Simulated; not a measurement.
Results of a calculation; reference values are marked as such.
All-electron atom: Es+ in [Rn] 5f10 7s2 (not the ground configuration). Code: a radial shooting solver on a logarithmic mesh with Libxc functionals. Model: Dirac Kohn-Sham, BLYP, spin-unpolarised, spherical densities, finite nucleus; open shells fill j = l - 1/2 first; Fermi nuclear charge, rms radius 5.85 fm (estimated from 0.836 A^(1/3) + 0.57 fm).

Radial electron density D(r) = 4 pi r^2 rho(r):

```
   r/bohr * D(r) (the largest magnitude, 195, reaches the edge; | marks zero)
 0.001533 |               *
 0.002112 |                     *
 0.002885 |                            *
 0.003973 |                                    *
 0.005428 |                                          *
 0.007474 |                                            *
  0.01021 |                                           *
  0.01406 |                                       *
  0.01921 |                                       *
  0.02646 |                                               *
  0.03614 |                                                      *
  0.04977 |                                                 *
    0.068 |                                            *
  0.09364 |                                                    *
   0.1279 |                                                 *
   0.1762 |                                   *
   0.2407 |                                       *
   0.3315 |                               *
   0.4528 |               *
   0.6236 |             *
   0.8519 |         *
    1.173 |    *
    1.603 |  *
    2.207 |*
    3.015 *
    4.153 *
    5.673 *
    7.813 *
```

D(r) has 4 maxima, at r = 0.00759, 0.0376, 0.106, 0.259 bohr, and minima at 0.0162, 0.0664, 0.186 bohr, inside which lie 2.12, 10.80, 30.26 electrons.

Cost: the run behind this took 0.29 s of wall time on one thread (processor not recorded).
